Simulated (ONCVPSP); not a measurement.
## tantalum: ONCV pseudisation with PBE, fully relativistic reference atom.

ONCVPSP 4.0.1 input, shortened (lines: element, Z, core and valence counts, functional; n l f; lmax; l rc ep ncon nbas qcut; lloc lpopt rc5 dvloc0; l nproj debl; icmod fcfact rcfact), PBE, fully relativistic:

```
  Ta 73.00   11    4        4      upf
    1    0    2.00
    2    0    2.00
    2    1    6.00
    3    0    2.00
    3    1    6.00
    3    2   10.00
    4    0    2.00
    4    1    6.00
    4    2   10.00
    4    3   14.00
    5    0    2.00
    5    1    6.00
    5    2    3.00
    6    0    1.50
    6    1    0.50
    2
    0    2.95    0.00    4    7    2.60
    1    2.45    0.00    4    9    5.30
    2    2.95    0.00    3    8    6.40
    4    5    2.20    6.00
    0    2    2.90
    1    3    0.80
    2    2    3.00
    1    0.55    0.00
```

Open shells are filled in proportion to 2j + 1.

All-electron outer shells of the reference configuration (PBE, scalar-relativistic, ld1.x):

```json
{"shell": "5s", "level (eV)": "-73.79", "outermost node (bohr)": "0.54", "outermost maximum (bohr)": "0.98"}
{"shell": "5p", "level (eV)": "-40.18", "outermost node (bohr)": "0.58", "outermost maximum (bohr)": "1.13"}
{"shell": "4f", "level (eV)": "-25.49", "outermost node (bohr)": "–", "outermost maximum (bohr)": "0.44"}
{"shell": "6s", "level (eV)": "-5.95", "outermost node (bohr)": "1.32", "outermost maximum (bohr)": "2.74"}
{"shell": "5d", "level (eV)": "-4.26", "outermost node (bohr)": "0.65", "outermost maximum (bohr)": "1.58"}
{"shell": "6p", "level (eV)": "-1.77", "outermost node (bohr)": "1.59", "outermost maximum (bohr)": "3.80"}
```

(1) Does this generation succeed?

Answers

(1) No. ONCVPSP 4.0.1 stopped with "ERROR pspot: first pseudo wave function has node, program will stop": the optimised pseudo-wave of the first projector has a node, so the radial equation cannot be inverted for a potential. It happened in the s channel.

Run time: the ONCVPSP run behind this lasted 0.75 s of wall time on one thread (processor not recorded).
